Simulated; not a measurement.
Reactions of FH5O2Si2 (`O[Si](O)(F)[SiH3]`).

Gas-phase electronic energies from the program, PBE0-D4/def2-TZVP geometries. CBS: MP2 limit from def2 TZ/QZ plus the TZ coupled-cluster correction, frozen cores. This one scheme is used for every species, atoms too. Functionals use def2-TZVPP. Open shells (•) are unrestricted, without spin–orbit coupling. Spin–orbit coupling would lower the free atoms: a little for F, O, Si. def2 core potentials past Kr. For In outer-core shells are correlated without core-valence functions, so the limit isn't a true one: a few kJ/mol of doubt a bond, and 10 to 20 or more in all where bonds break to atoms. Scalar relativity is left out up to krypton. Each species was taken in one conformer, which may not be the lowest.

```json
{"reaction": "`O[Si](O)(F)[SiH3]` + `FBO[SiH3]` → `O[Si](O)([SiH3])O[SiH3]` + `FBF`", "CCSD/CBS(def2) (kcal/mol)": "3.7", "MP2/CBS(def2) (kcal/mol)": "3.5", "PBE-D4 (kcal/mol)": "3.6", "B2PLYP (kcal/mol)": "4.2", "CCSD(T)/CBS(def2) (kcal/mol)": "3.5"}
{"reaction": "`O[Si](O)(F)[SiH3]` → F• + `O[Si](O)[SiH3]`•", "CCSD/CBS(def2) (kcal/mol)": "161.6", "MP2/CBS(def2) (kcal/mol)": "171.4", "PBE-D4 (kcal/mol)": "157.9", "B2PLYP (kcal/mol)": "158.9", "CCSD(T)/CBS(def2) (kcal/mol)": "163.5"}
{"reaction": "`O[Si](O)(F)[SiH3]` + H₂ → `O[SiH](F)[SiH3]` + H₂O", "CCSD/CBS(def2) (kcal/mol)": "23.5", "MP2/CBS(def2) (kcal/mol)": "25.3", "PBE-D4 (kcal/mol)": "23.3", "B2PLYP (kcal/mol)": "24.3", "CCSD(T)/CBS(def2) (kcal/mol)": "24.1"}
{"reaction": "`O[Si](O)(F)[SiH3]` → H• + `O[Si](O)(F)[SiH2]`•", "CCSD/CBS(def2) (kcal/mol)": "94.1", "MP2/CBS(def2) (kcal/mol)": "91.9", "PBE-D4 (kcal/mol)": "88.4", "B2PLYP (kcal/mol)": "92.2", "CCSD(T)/CBS(def2) (kcal/mol)": "94.2"}
{"reaction": "`O[Si](O)(F)[SiH3]` + BH₃ → `B[Si](O)(F)[SiH3]` + H₂O", "CCSD/CBS(def2) (kcal/mol)": "34.9", "MP2/CBS(def2) (kcal/mol)": "36.2", "PBE-D4 (kcal/mol)": "29.7", "B2PLYP (kcal/mol)": "36.2", "CCSD(T)/CBS(def2) (kcal/mol)": "34.4"}
{"reaction": "`O[Si](O)(F)[SiH3]` → silanol + `O[Si]F`", "CCSD/CBS(def2) (kcal/mol)": "38.7", "MP2/CBS(def2) (kcal/mol)": "40.3", "PBE-D4 (kcal/mol)": "39.8", "B2PLYP (kcal/mol)": "35.9", "CCSD(T)/CBS(def2) (kcal/mol)": "39.1"}
{"reaction": "`O[Si](O)(F)[SiH3]` + `[F][Zn][Cl]` → `[SiH3][Zn][Cl]` + `O[Si](O)(F)F`", "CCSD/CBS(def2) (kcal/mol)": "-33.4", "MP2/CBS(def2) (kcal/mol)": "-33.8", "PBE-D4 (kcal/mol)": "-31.3", "B2PLYP (kcal/mol)": "-34.3", "CCSD(T)/CBS(def2) (kcal/mol)": "-33.0"}
{"reaction": "`O[Si](O)(F)[SiH3]` → `O[SiH2][SiH](O)F`", "CCSD/CBS(def2) (kcal/mol)": "10.5", "MP2/CBS(def2) (kcal/mol)": "10.0", "PBE-D4 (kcal/mol)": "10.4", "B2PLYP (kcal/mol)": "10.3", "CCSD(T)/CBS(def2) (kcal/mol)": "10.5"}
{"reaction": "`O[Si](O)(F)[SiH3]` + `[OH][In]([F])[F]` → `[F][In]([F])[O][SiH3]` + `O[SiH](O)F`", "CCSD/CBS(def2) (kcal/mol)": "-27.0", "MP2/CBS(def2) (kcal/mol)": "-28.0", "PBE-D4 (kcal/mol)": "-17.5", "B2PLYP (kcal/mol)": "-26.4", "CCSD(T)/CBS(def2) (kcal/mol)": "-26.0"}
{"reaction": "`O[Si](O)(F)[SiH3]` → F• + 5 H• + 2 O• + 2 Si•", "CCSD/CBS(def2) (kcal/mol)": "873.6", "MP2/CBS(def2) (kcal/mol)": "904.2", "PBE-D4 (kcal/mol)": "882.1", "B2PLYP (kcal/mol)": "868.0", "CCSD(T)/CBS(def2) (kcal/mol)": "885.5"}
```

Largest T1 diagnostic: 0.018, for `[OH][In]([F])[F]`.

Wall times of runs on species here (2 to 14 atoms): PBE-D4/def2-TZVPP single point (20 runs), 0.1 to 4.9 s each on 2 to 4 threads, plus one NVIDIA H100 GPU for one of the runs; PBE0-D4/def2-TZVPP single point (20 runs), 0.05 to 7.5 s each on 2 to 4 threads, plus one NVIDIA H100 GPU for one of the runs; CCSD(T)/def2-TZVPP single point (18 runs), 0.1 s to 3.3 min each on 2 to 4 threads, plus one NVIDIA H100 GPU for 4 of the runs; PBE0-D4/def2-TZVP relaxation (20 runs), 0.15 s to 7.6 min each on 2 to 4 threads, plus one NVIDIA H100 GPU for 2 of the runs; PBE0-D4/def2-TZVP vibrational analysis (18 runs), 0.15 s to 5 min each on 2 to 4 threads. They ran on various AMD EPYC and Arm Neoverse processors (where recorded). Some hosts and some GPUs were shared with other jobs. The program was a development build.
